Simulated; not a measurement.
Consider the substitution at a C–N bond: `CN(C)BN` + `[NH2][Al]([F])[Br]` → `C[NH][Al]([F])[Br]` + `CNBN`.

Gas-phase electronic energies from the program, PBE0-D4/def2-TZVP geometries. CCSD(T)/CBS is the MP2 limit (def2-TZVPP, def2-QZVPP) plus CCSD(T) − MP2 in def2-TZVPP, frozen cores. DFT in def2-TZVPP. For Br outer-core shells are correlated without core-valence functions, which leaves a few kJ/mol of doubt a bond. Scalar relativity is left out up to krypton. Each species was taken in one conformer, which may not be the lowest.

```tsv
level	ΔE (kJ/mol)
r2SCANh-D4	19.0
HF/def2-TZVPP	10.4
```

(1) What does CCSD(T)/CBS give? (An estimate is asked.)

Largest T1 diagnostic among the species: 0.011.

## Answers

(1) The program gave: +20.7 kJ/mol. The listed levels differ from it by -1.7, -10.3 kJ/mol.

Leaving LDA and LC-ωPBE aside and taking each functional with its dispersion term where it has one, the values, not all of them listed here, spread over 3.7 kJ/mol, from B2PLYP to B97M-V. LDA lies +8.8 kJ/mol from PBE without D4. In def2-TZVPP, CCSD(T) changes the Hartree–Fock value by +9.7 kJ/mol (the triples alone add +1.6 kJ/mol) and MP2 changes it by +12.1 kJ/mol.

CCSD(T)/CBS has its own doubt, a few kJ/mol and more with outer-core shells, so smaller differences from it don't rank the levels.

Wall times of runs on species here (6 to 14 atoms): PBE0-D4/def2-TZVPP single point (4 runs), 2.7 to 3.3 s each; PBE0-D4/def2-TZVP vibrational analysis (4 runs), 84 s to 3 min each. They ran on 2 to 4 threads of Arm Neoverse V1 or virtual AMD Turin (where recorded). Some hosts were shared, so the times are rough. The program was a development build.
